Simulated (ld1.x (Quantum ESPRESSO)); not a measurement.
## Pseudopotential generation for einsteinium (Es): PAW, PBE, scalar-relativistic.

* Element: Es
* Generator: ld1.x (Quantum ESPRESSO) 7.5
* Type: PAW
* Functional: PBE
* Relativity: scalar-relativistic
* Frozen core: [Xe] 4f14 5d10
* Valence charge: 21
* Reference configuration: 5f11 6s2 6p6 6d0 7s1 7p0 (charge +1)
* Partial waves: 6s (bound): rcut 1.65, rcutus 1.90 bohr; 7s (bound): rcut 1.65, rcutus 1.90 bohr; 6p (bound): rcut 2.35, rcutus 2.75 bohr; 7p (bound, empty): rcut 2.35, rcutus 2.75 bohr; 6d (bound, empty): rcut 2.20, rcutus 2.95 bohr; 6d channel at 1.3 Ry: rcut 2.20, rcutus 2.95 bohr; 5f (bound): rcut 1.45, rcutus 1.55 bohr; 5f channel at 3.8 Ry: rcut 1.45, rcutus 1.55 bohr
* Local potential: all-electron potential smoothed inside 2.90 bohr (lloc = -1)
* Core correction: a·sin(br)/r model core, default radius (ld1.x builds one for every PAW set, though the input has nlcc=.false.)
* Augmentation charge: BESSEL, radius 1.45 bohr

All-electron outer shells of the reference configuration (PBE, scalar-relativistic, ld1.x):

```json
{"shell": "5p", "level (eV)": "-278.81", "outermost node (bohr)": "0.36", "outermost maximum (bohr)": "0.62"}
{"shell": "5d", "level (eV)": "-138.18", "outermost node (bohr)": "0.38", "outermost maximum (bohr)": "0.69"}
{"shell": "6s", "level (eV)": "-64.94", "outermost node (bohr)": "0.67", "outermost maximum (bohr)": "1.17"}
{"shell": "6p", "level (eV)": "-31.28", "outermost node (bohr)": "0.77", "outermost maximum (bohr)": "1.43"}
{"shell": "5f", "level (eV)": "-11.26", "outermost node (bohr)": "0.38", "outermost maximum (bohr)": "0.84"}
{"shell": "7s", "level (eV)": "-9.46", "outermost node (bohr)": "1.52", "outermost maximum (bohr)": "3.06"}
{"shell": "6d", "level (eV)": "-6.33", "outermost node (bohr)": "0.93", "outermost maximum (bohr)": "2.24"}
{"shell": "7p", "level (eV)": "-5.13", "outermost node (bohr)": "1.99", "outermost maximum (bohr)": "4.34"}
```

Problem. Does the generator finish with these settings?

Solution. Yes, a potential is produced and its reference levels are reproduced.

Problem. Estimate the cutoffs (Ry, on a coarse ladder) from which the occupation-weighted sum of valence levels, in a spherical-Bessel basis at the reference potential, stays within 10 and 1 mRy of its value at 400 Ry.

Solution. 80 Ry and 140 Ry.

Problem. Does the potential have ghost states?

Solution. No extra level below or beside the all-electron valence levels (s, p, d, f tested).

Problem. Is the overlap operator S = 1 + Σ q|β⟩⟨β| positive definite (Bessel basis up to 400 Ry)?

Solution. Yes: its lowest eigenvalue is 0.10 (p channel).

Problem. Which valence shell sets the plane-wave cutoff?

Solution. 5f: its level needs 80 Ry to come within 1 mRy, against 21 Ry for 7s.

Its largest configuration-test error is -47 meV (5f12 6s2 6p6 6d0 7s0 7p0). 1 of 7 tests not solved or not reliable. Not counted: 5f10 6s2 6p6 6d0 7s0 7p0 (solver errors, printed error -3068 eV).

Cost: the calculation behind this took 3.7 s of wall time on one thread (processor not recorded).
